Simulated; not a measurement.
A set of 12 reactions (ligand exchange), with CCSD(T)/CBS values in kJ/mol:

```csv
reaction,ΔE
`F[Si](F)(F)[SiH3]` + `C[O][Al]([OH])[F]` → `C[O][Al]([F])[O][SiH3]` + `F[SiH](F)F`,-117.4
`[F][AlH][SH]` + `N[SiH3]` → `[F][AlH][NH][SiH3]` + H₂S,7.0
`O[SiH2]C=S` + `NC=O` → `O=CN[SiH2]O` + `C=S`,-65.4
`[F][Hf]([F])([F])[SeH]` + HI → `[F][Hf]([F])([F])[I]` + H₂Se,-50.2
`[OH][Zr]([F])([F])[F]` + `N=C=O` → `O=C=[N][Zr]([F])([F])[F]` + H₂O,0.5
`CBOC` + H–F → `COBF` + CH₄,-142.3
`C[CH](Cl)[GeH2][F]` + HI → `[F][GeH2][I]` + `CCCl`,-93.7
`[MgH][Br]` + H–F → `[F][MgH]` + HBr,30.5
`Cl[BH][GaH2]` + `OC(F)(F)F` → `FC(F)(F)OBCl` + `[GaH3]`,-127.3
`CBP` + `OB(F)F` → `FB(F)OP` + `BC`,61.7
`F[Si](F)(Cl)O[SiH3]` + HI → `F[Si](F)(Cl)I` + `O[SiH3]`,60.5
`F[BH][AlH2]` + H₂S → `[AlH2][SH]` + `BF`,-166.4
```

Program: an electronic-structure code. Geometries: PBE0-D4/def2-TZVP. ΔE: electronic, gas phase. CCSD(T)/CBS adds triple-zeta CCSD(T) − MP2 to the extrapolated MP2 energy (def2 sets, frozen cores). This one scheme is used for every species. DFT in def2-TZVPP. B3LYP here is the variant with VWN-RPA as its local correlation; programs differ in this. Elements past krypton have def2 core potentials. For Br, Ga, Ge, Hf, I, Mg, Se, Zr outer-core shells are correlated without core-valence functions, which leaves a few kJ/mol of doubt a bond. Scalar relativity is left out up to krypton. Each species was taken in one conformer, which may not be the lowest.

(1) Give the mean, mean absolute and largest difference (level minus CCSD(T)/CBS, kJ/mol) for: r2SCAN-D4, B3LYP-D4, B2PLYP, PBE, r2SCAN, PBE0, B3LYP, SCS-MP2/def2-TZVPP, CCSD/def2-TZVPP, CCSD(T)/def2-TZVPP, HF/def2-QZVPP, MP2/def2-QZVPP, HF/CBS(def2), MP2/CBS(def2). (An estimate is asked.)

The largest T1 diagnostic in the set is 0.018, for `O=C=[N][Zr]([F])([F])[F]` (customary mark 0.02).

CCSD(T)/CBS is a level of theory with its own doubt, and the functionals carry their triple-zeta basis error, so these figures describe this set and don't rank the functionals.

Results:

(1) The program gave:
```csv
level,mean,mean absolute,largest
r2SCAN-D4,0.4,5.0,-10.3
B3LYP-D4,-1.1,4.8,-9.9
B2PLYP,-2.6,4.6,-11.6
PBE,5.4,11.0,31.3
r2SCAN,0.3,5.3,-11.2
PBE0,3.6,7.4,19.2
B3LYP,-1.5,6.3,-14.2
SCS-MP2/def2-TZVPP,-4.4,5.5,-14.3
CCSD/def2-TZVPP,-0.8,4.3,14.0
CCSD(T)/def2-TZVPP,-0.1,3.0,9.4
HF/def2-QZVPP,-9.9,16.9,-32.5
MP2/def2-QZVPP,-3.5,3.6,-11.3
HF/CBS(def2),-10.1,17.0,-32.9
MP2/CBS(def2),-3.1,4.2,-12.2
```

Wall-clock times of runs on species here (2 to 12 atoms): PBE0-D4/def2-TZVPP single point (44 runs), 0.15 to 7 s each on 2 to 4 threads, plus one NVIDIA H100 GPU for one of the runs; r2SCAN-D4/def2-TZVPP single point (44 runs), 0.45 to 9.6 s each on 2 to 4 threads, plus one NVIDIA H100 GPU for one of the runs; MP2/def2-QZVPP single point (22 runs), 3.4 to 39 s each on 2 to 4 threads, plus one NVIDIA H100 GPU for 3 of the runs; PBE0-D4/def2-TZVP vibrational analysis (40 runs), 0.8 s to 4.2 min each on 2 to 4 threads. They ran on various AMD EPYC, Arm Neoverse and Intel Xeon processors (where recorded). Some hosts and some GPUs were shared, so the times are rough. The program was a development build.
